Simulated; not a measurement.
The curium ion Cm3+, 93 electrons, occupied as [Rn] 5f7 (the NIST ground configuration).

All-electron calculation, non-relativistic Kohn-Sham, PBE, spin-polarised, spherical densities, point nucleus; open shells are filled with parallel spins first (spin-orbit coupling, left out, can overturn this in heavy ions); relativity is left out, which matters for an element this heavy. Program: a radial shooting solver on a logarithmic mesh with Libxc functionals.

Energy parts (eV):
total: -772691.09
kinetic: 772543.80
electron-nucleus: -1830758.56
Hartree: 298213.15
exchange-correlation: -12689.47

Orbitals (lengths in bohr, moments of r in powers of bohr):
orbital,occ.,eigenvalue (eV),<r^2>
1s up,1,-109771.3,0.0003312
1s down,1,-109771.3,0.0003312
2s up,1,-19224.72,0.005069
2s down,1,-19224.63,0.005069
2p up,3,-18628.23,0.003718
2p down,3,-18628.18,0.003718
3s up,1,-4931.105,0.03035
3s down,1,-4929.889,0.03035
3p up,3,-4636.574,0.02762
3p down,3,-4635.459,0.02762
3d up,5,-4086.259,0.02081
3d down,5,-4085.443,0.02081
4s up,1,-1289.482,0.1344
4s down,1,-1289.039,0.1343
4p up,3,-1151.464,0.1342
4p down,3,-1150.988,0.1342
4d up,5,-893.5969,0.1318
4d down,5,-893.0159,0.1317
4f up,7,-534.7507,0.1208
4f down,7,-533.8161,0.1207
5s up,1,-303.0002,0.5559
5s down,1,-298.9204,0.5529
5p up,3,-248.1308,0.6020
5p down,3,-243.8670,0.5987
5d up,5,-151.4068,0.7357
5d down,5,-146.8095,0.7327
5f up,7,-39.5703,1.434
5f down,0,-35.1009,1.521
6s up,1,-63.4434,2.692
6s down,1,-60.5633,2.792
6p up,3,-47.6399,3.329
6p down,3,-45.3605,3.484

The highest occupied level is 5f up at -39.570 eV. Summed over all electrons, <r^2> = 52.56 bohr^2, which gives a Langevin (diamagnetic) susceptibility term of -41.6 x 10^-6 cm^3/mol. Spin moment in Bohr magnetons: 7. The electron density at the nucleus is 6.395e+05 e/bohr^3. Virial ratio -V/T = 2.00019. The density falls to 0.001 e/bohr^3 at r = 3.50 bohr.

Timing: the calculation behind this took 0.22 s of wall time on one thread (processor not recorded).
